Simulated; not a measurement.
Isolated molecules relaxed with PBE0-D4/def2-TZVP; ΔE leaves out vibrations. CCSD(T)/CBS is the MP2 limit (def2-TZVPP, def2-QZVPP) plus CCSD(T) − MP2 in def2-TZVPP, frozen cores. For Ga outer-core shells are correlated without core-valence functions, which leaves a few kJ/mol of doubt a bond. Scalar relativity is left out up to krypton. Each species was taken in one conformer, which may not be the lowest.

Consider the ligand exchange at a B–C bond: `BC[SiH](N)Cl` + `[OH][GaH2]` → `B[O][GaH2]` + `C[SiH](N)Cl`.

`BC[SiH](N)Cl`:

Z-matrix (Å, degrees):
```
C
Si 1 1.869
B 1 1.541 2 109.5
H 1 1.095 2 106.2 3 123.9
H 1 1.096 2 102.3 3 -120.7
Cl 2 2.079 1 107.6 3 -49.1
N 2 1.703 1 109.4 3 -173.2
H 2 1.478 1 113.1 3 66.7
H 3 1.198 1 120.0 2 -79.2
H 3 1.195 1 121.3 2 98.7
H 7 1.008 2 120.4 1 49.4
H 7 1.008 2 119.4 1 -166.8
```

`[OH][GaH2]`:

Cartesian coordinates in Å:
```
O 1.080 0.248 -0.632
Ga -0.302 -0.094 0.450
H 0.848 0.291 -1.561
H -1.707 -0.282 -0.213
H 0.081 -0.163 1.956
```

`B[O][GaH2]`:

```xyz
7

B    -1.299   -0.208   -0.699
O    -0.326   -0.277    0.206
Ga    1.315    0.189    0.743
H    -1.163    0.451   -1.704
H    -2.321   -0.814   -0.501
H     2.436   -0.798    0.311
H     1.359    1.456    1.644
```

`C[SiH](N)Cl`:

```xyz
10

C    -0.641    1.200   -0.368
Si    0.592   -0.043    0.238
N     0.113   -1.613   -0.227
Cl    0.746    0.211    2.298
H    -0.353    2.207   -0.060
H    -0.709    1.170   -1.458
H    -1.631    0.995    0.048
H     1.964    0.170   -0.276
H    -0.836   -1.915   -0.076
H     0.754   -2.383   -0.120
```

```csv
species,SCS-MP2/def2-QZVPP energy (Eh)
`BC[SiH](N)Cl`,-870.57285
`[OH][GaH2]`,-2000.65562
`B[O][GaH2]`,-2026.06428
`C[SiH](N)Cl`,-845.21019
```

(1) Work out ΔE.

Largest T1 diagnostic among the species: 0.016.

Results:

(1) ΔE = (-2026.06428) + (-845.21019) − (-870.57285) − (-2000.65562) = -0.04600 Eh = -1.25 eV. CCSD(T)/CBS gives -1.20 eV.

In def2-TZVPP, CCSD(T) changes the Hartree–Fock value by +0.20 eV (the triples alone add +0.02 eV) and MP2 changes it by +0.22 eV. The D4 term adds +0.04 eV with B3LYP and +0.02 eV with PBE0; it sums over pairs of atoms, weighted by their polarisabilities, and B3LYP, whose exchange is more repulsive, gets the larger term.

B3LYP here is the variant with VWN-RPA as its local correlation; programs differ in this.

Wall-clock times of runs on species here (5 to 12 atoms): PBE0-D4/def2-TZVPP single point (4 runs), 2.3 to 3.7 s each on 2 to 4 threads; MP2/def2-QZVPP single point (3 runs), 22 to 36 s each on 2 to 4 threads; CCSD(T)/def2-TZVPP single point (4 runs), 6 s to 2.8 min each on 2 to 4 threads, plus one NVIDIA H100 GPU for one of the runs; PBE0-D4/def2-TZVP vibrational analysis (3 runs), 75 s to 1.9 min each on 2 threads, plus one NVIDIA H100 GPU for one of the runs. They ran on various AMD EPYC and Arm Neoverse processors (where recorded). Some hosts and some GPUs were shared, so the times are rough. The program was a development build.
